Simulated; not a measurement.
Reaction (isomerisation): `C#CN(C)[SiH3]` → `NC#CC[SiH3]`

Isolated molecules relaxed with PBE0-D4/def2-TZVP; ΔE leaves out vibrations. CCSD(T)/CBS adds triple-zeta CCSD(T) − MP2 to the extrapolated MP2 energy (def2 sets, frozen cores). Functionals use def2-TZVPP. One conformer a species, not always the lowest.

`C#CN(C)[SiH3]`:

Cartesian coordinates in Å:
```
C 0.972 -0.827 2.182
C 0.497 -0.504 1.124
N -0.038 -0.143 -0.046
C 0.539 -0.739 -1.245
Si -1.117 1.226 -0.094
H 1.382 -1.116 3.119
H 1.570 -0.408 -1.405
H -0.059 -0.453 -2.112
H 0.531 -1.829 -1.163
H -2.015 1.150 1.081
H -1.870 1.118 -1.369
H -0.393 2.526 -0.073
```

`NC#CC[SiH3]`:

```xyz
12

N     1.942   -2.184   -0.463
C     1.300   -1.013   -0.287
C     0.749    0.037   -0.071
C     0.024    1.260    0.197
Si   -1.810    0.877    0.431
H     1.371   -2.934   -0.822
H     2.825   -2.118   -0.946
H     0.120    1.979   -0.625
H     0.387    1.756    1.104
H    -1.995   -0.048    1.578
H    -2.554    2.139    0.701
H    -2.357    0.250   -0.799
```

```
             level  ΔE (kcal/mol)
        r2SCAN0-D4            0.3
           ωB97X-V            1.5
           ωB97M-V            1.3
           r2SCAN0            0.1
           LC-ωPBE           -0.6
RPA@PBE/def2-TZVPP            3.6
     CCSD/def2-SVP            2.4
      HF/CBS(def2)            3.7
```

What does CCSD(T)/CBS give? (Best estimate.)

The program gave: +2.2 kcal/mol. The listed levels differ from it by -1.9, -0.7, -0.9, -2.1, -2.8, 1.4, 0.2, 1.5 kcal/mol.

Largest T1 diagnostic among the species: 0.012.

Leaving LDA and LC-ωPBE aside and taking each functional with its dispersion term where it has one, the values, not all of them listed here, spread over 3.8 kcal/mol, from PBE-D4 to BHLYP-D4. From BLYP to BHLYP (50 % exact exchange), in def2-TZVPP and without D4, ΔE moves by +1.1 kcal/mol. In def2-TZVPP, CCSD(T) changes the Hartree–Fock value by −0.9 kcal/mol (the triples alone add +0.1 kcal/mol) and MP2 changes it by −0.8 kcal/mol.

CCSD(T)/CBS has its own doubt, a few kJ/mol and more with outer-core shells, so smaller differences from it don't rank the levels.

Wall-clock times of runs on species here (12 atoms): LC-wPBE/def2-TZVPP single point (2 runs), 2.2 to 2.9 s each; PBE0-D4/def2-TZVPP single point (2 runs), 2.5 to 3.6 s each; r2SCAN0-D4/def2-TZVPP single point (2 runs), 3.7 to 5.5 s each; B97M-V/def2-TZVPP single point (2 runs), 6.5 to 9.5 s each; PBE0-D4/def2-TZVP relaxation (2 runs), 25 to 32 s each; PBE0-D4/def2-TZVP vibrational analysis (2 runs), 2.2 min each. They ran on 4 threads of AMD EPYC 7B13 or AMD EPYC 7R13. The hosts were shared, and the program was a development build.
